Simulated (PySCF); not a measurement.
This PySCF input asks for the NMR shieldings of SMILES C=C(C)C(=O)Br, C₄H₅BrO; the geometry comes from GFN2-xTB.

```python
import basis_set_exchange as bse
import numpy as np
from pyscf import gto, dft
from pyscf.prop import nmr

atoms = """
C    -1.121598   -0.908332    0.249805
C    -0.131272   -0.050826    0.017340
C     1.314598   -0.447428   -0.021791
C    -0.325780    1.380785   -0.228477
O     0.505073    2.198172   -0.439317
Br   -2.206404    1.997907   -0.201305
H    -0.916466   -1.950553    0.423936
H    -2.155992   -0.612805    0.275897
H     1.741600   -0.201867   -0.992988
H     1.873575    0.109064    0.728986
H     1.428090   -1.511446    0.161950
"""
names = dict.fromkeys(["C", "O", "Br", "H"], "pcSseg-1")
basis = {el: gto.basis.parse(bse.get_basis(n, elements=[el], fmt="nwchem")) for el, n in names.items()}
mol = gto.M(atom=atoms, basis=basis, charge=0, verbose=0)
mf = dft.RKS(mol, xc="PBE0")
mf.grids.level = 2
mf.grids.alignment = dft.numint.BLKSIZE   # the property module wants whole blocks of grid points
mf.conv_tol = 1e-9
mf.kernel()

calc = nmr.RKS(mf)   # GIAO
C = mf.mo_coeff
Co = C[:, mf.mo_occ > 0]
resp = mf.gen_response(singlet=True, hermi=2)
def vind(x):   # induced exchange potential for any number of trial vectors
    d = np.einsum("pi,xij,qj->xpq", C, 2 * x.reshape(-1, C.shape[1], Co.shape[1]), Co, optimize=True)
    return np.einsum("xpq,pi,qj->xij", resp(d - d.transpose(0, 2, 1)), C, Co, optimize=True).ravel()
mo1, _ = nmr.rhf.solve_mo1(calc, with_cphf=vind)
sigma = calc.kernel(mo1)
for i, s in enumerate(sigma):   # ppm
    w = np.linalg.eigvalsh((s + s.T) / 2)
    print("%2d %-2s iso %8.1f  s11 %8.1f  s22 %8.1f  s33 %8.1f" % (i, mol.atom_pure_symbol(i), w.mean(), *w))
```

Question: What does it print?

Answer: 
```
 0 C  iso     38.8  s11    -72.5  s22     37.5  s33    151.4
 1 C  iso     39.0  s11    -59.6  s22     42.7  s33    134.0
 2 C  iso    164.3  s11    154.1  s22    154.3  s33    184.6
 3 C  iso      2.7  s11    -85.9  s22     25.4  s33     68.5
 4 O  iso   -286.2  s11   -732.6  s22   -335.6  s33    209.7
 5 Br iso   1723.3  s11    772.5  s22   1532.8  s33   2864.7
 6 H  iso     25.0  s11     22.3  s22     24.4  s33     28.4
 7 H  iso     24.5  s11     21.9  s22     22.0  s33     29.6
 8 H  iso     29.5  s11     25.7  s22     28.0  s33     35.0
 9 H  iso     29.5  s11     25.7  s22     28.0  s33     35.0
10 H  iso     29.9  s11     25.6  s22     28.8  s33     35.3
```

These numbers come from an equivalent density-fitted implementation of the same equations, which agrees with the script to about 0.01 ppm for H and up to a few tenths of a ppm for heavy atoms, so last digits may differ.

Relativistic effects, spin–orbit coupling among them, are left out; they matter for Br and for the light atoms bonded to it.

Size and cost of the density-fitted run: 151 basis functions, of the order of 40 core-seconds.
